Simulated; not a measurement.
Species: V3+. Configuration: [Ar] 3d1 4s1 (not the ground configuration).

Method: Dirac Kohn-Sham, PBEsol, spin-unpolarised, spherical densities, point nucleus; open shells are shared between the two j in proportion to 2j + 1; computed with a radial shooting solver on a logarithmic mesh with Libxc functionals.

Energy parts (hartree):
| part | energy |
|---|---|
| total | -945.71427 |
| kinetic | 955.88836 |
| electron-nucleus | -2223.05388 |
| Hartree | 364.29721 |
| exchange-correlation | -42.84595 |

Orbitals (lengths in bohr, moments of r in powers of bohr; <r^-3> diverges for s and p1/2; r(max) is where P^2 peaks; r(90%) holds 90 % of the orbital's charge):
| orbital | occ. | eigenvalue (hartree) | r(max) | <r^-3> | r(90%) |
|---|---|---|---|---|---|
| 1s1/2 | 2 | -198.4639 | 0.04353 | - | 0.119 |
| 2s1/2 | 2 | -23.75555 | 0.2559 | - | 0.479 |
| 2p1/2 | 2 | -20.28277 | 0.2067 | - | 0.448 |
| 2p3/2 | 4 | -20.02262 | 0.2090 | 304.1 | 0.452 |
| 3s1/2 | 2 | -4.08480 | 0.8114 | - | 1.38 |
| 3p1/2 | 2 | -3.12641 | 0.8267 | - | 1.48 |
| 3p3/2 | 4 | -3.09312 | 0.8329 | 39.15 | 1.49 |
| 3d3/2 | 0.4 | -1.60492 | 0.8222 | 3.638 | 1.81 |
| 3d5/2 | 0.6 | -1.60141 | 0.8239 | 3.597 | 1.82 |
| 4s1/2 | 1 | -1.11451 | 2.215 | - | 3.50 |

The highest occupied level is 4s1/2 at -30.327 eV. The density falls to 0.001 e/bohr^3 at r = 3.57 bohr. Summed over all electrons, <r^2> = 17.56 bohr^2, which gives a Langevin (diamagnetic) susceptibility term of -13.9 x 10^-6 cm^3/mol.

The run behind this needed 0.08 s (wall time) on one thread (processor not recorded).
